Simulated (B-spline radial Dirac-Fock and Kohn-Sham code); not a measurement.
Level of theory: Dirac-Fock energy differences between relaxed states, corrected for Breit and QED terms; a B-spline atomic structure program. Free neutral atoms up to Cf, the lines Kα1, Kβ1, Lα1, Lβ1, Lβ2, Lγ1, Lℓ and Mα1 where both subshells are closed (so no Lα of most 3d metals and no Mα of most lanthanides); Na, Y were not searched.

Q: U Lα1 is computed at 13612.8 eV. Which of the searched lines of other elements lie within 122 eV and could overlap it in an energy-dispersive spectrum?

A: At Lβ2 at 13703.2 eV (+90).
